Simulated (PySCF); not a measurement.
Species: C6H11FOSi.
SMILES with atom numbers: `[CH3:1][CH2:2]/[C:3]([F:4])=[C:5]1\[CH2:6][O:7][SiH2:8][CH2:9]1`

Structure used (GFN2-xTB), in Å, numbered top down from 1:
```xyz
20
C6H11FOSi angstrom
C      2.7948    0.5050    0.5218
C      2.0315   -0.4063   -0.4426
C      0.7227    0.1977   -0.8394
F      0.8369    1.0402   -1.9076
C     -0.4710    0.0449   -0.2816
C     -0.7038   -0.8596    0.9037
O     -2.0739   -1.0345    1.1372
Si    -3.0965   -0.1909    0.1805
C     -1.7203    0.7209   -0.7687
H      2.9667    1.4755    0.0622
H      2.2259    0.6508    1.4370
H      3.7563    0.0657    0.7756
H      2.6279   -0.5506   -1.3462
H      1.8587   -1.3777    0.0221
H     -0.2544   -0.4334    1.8099
H     -0.2575   -1.8475    0.7374
H     -3.8685   -1.1147   -0.6450
H     -3.9117    0.6806    1.0194
H     -1.7850    0.6603   -1.8543
H     -1.6839    1.7842   -0.5245
```

NICS = −σ at a ghost point: NICS(0) at the centroid of the ring atoms, NICS(1) 1 Å to either side along the normal of their mean plane, zz for the tensor component along that normal. Level: GIAO PBE0/pcSseg-1 (PySCF, non-relativistic, gas phase) on the GFN2-xTB geometry, one conformer.

Ring bond lengths (Å), with Mayer bond orders in brackets: C5–C6 1.509 (0.99), C6–O7 1.401 (0.89), O7–Si8 1.635 (0.99), Si8–C9 1.904 (0.90), C9–C5 1.502 (1.03).

Q: What do the NICS probes read (ppm)?

A: 
| ring | type | NICS(0) | NICS(1), two faces | NICS(1)zz, two faces | rms pucker (Å) | centre to ring atoms, mean (Å) |
| --- | --- | --- | --- | --- | --- | --- |
| C5–C6–O7–Si8–C9 | 5-membered ring with O and Si; formal bonds all single | -4.7 | -2.2 / -2.7 | -3.0 / -3.6 | 0.05 | 1.35 |

Q: What can be read from them?

A: 
- C5–C6–O7–Si8–C9: mean NICS(1)zz -3.3 ppm, shielded. C6, Si8, C9 have four or more neighbours, so the value isn't read as a sign of a π ring current.

Q: At the first NICS(1) probe listed for ring C5–C6–O7–Si8–C9, 1 Å off the ring, what do the in-plane components average?

A: The isotropic value is a third of the trace: (3 × -2.2 − (-3.0))/2 = -1.8 ppm.

Run time: the PBE0/pcSseg-1 NMR shielding run behind this (20 atoms in its input) took 78 s (wall time) on one thread of Arm Neoverse N1, with a peak memory of 1 GiB. The machine was shared with other jobs.
